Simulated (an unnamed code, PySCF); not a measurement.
Pulling on the N3–H4 bond in GeH3N (SMILES [NH2][GeH]) (multiplicity 1 held, fragments rigid). Energies count from the point at 1.008 Å.
Geometry at that point (charge 0, multiplicity 1):
```xyz
5

Ge    -0.142     0.240     0.312
H     -0.500     1.346    -0.797
N      0.516    -0.921    -0.939
H      0.559    -0.754    -1.932
H      0.885    -1.825    -0.685
```

R- and RO- levels are restricted; in cc, def2 and unpolarised 6-31G sets they are followed outwards from rest. U- levels take the lowest unrestricted solution at each point, which mixes spins at long bonds. Active spaces are followed from a long bond inwards. Left out are points that failed, MP2 points that dive below the minimum, coupled-cluster points behind a jump of the amplitudes or a sharp parting from full CI or MRCI, small-basis points behind a change of solution, and semi-empirical points at long bonds. Of the coupled-cluster curves, these end over 12 kcal/mol above U-CCSD(T), on another limit or by the restricted method's failure: R-CCSD/cc-pVTZ. Curves can end on different states.

Cores are frozen in the correlated methods. Filled d and f shells under p-block atoms count as core. Rows in LANL2DZ carry no dispersion term and start afresh at each structure. LANL2DZ brings its own core potentials from Na on.

Programs: unnamed code; PySCF for LANL2DZ rows.

Energies in kJ/mol.

```tsv
R (Å)	R-BP86/LANL2DZ	R-B3LYP/LANL2DZ	R-wB97X-V/cc-pVTZ	U-SCS-MP2/cc-pVTZ	R-CCSD/cc-pVTZ	FIC-MRCISD+Q on CASSCF(2,2)/cc-pVTZ
0.807	165	158	142	142	140	141
0.907	37	33	28	27	27	27
1.008	0	0	0	0	0	0
1.109	12	15	19	19	20	19
1.210	48	55	62	62	63	61
1.361	121	134	145	143	144	141
1.512	197	216	233	246	228	222
1.765	308	338	365	424	347	335
2.017	392	432	472	482	433	409
2.319	463	513	569	509	496	457
2.722	521	582	658	529	539	481
3.227	left out	632	730	534	560	489
```

Doubts at one or more of the structures used: a restricted determinant that unrestricted orbitals would lower (R-wB97X-V/cc-pVTZ, R-CCSD/cc-pVTZ); a spin-contaminated determinant (U-SCS-MP2/cc-pVTZ); other coupled-cluster roots lie near (R-CCSD/cc-pVTZ); T1 above 0.05 (R-CCSD/cc-pVTZ).
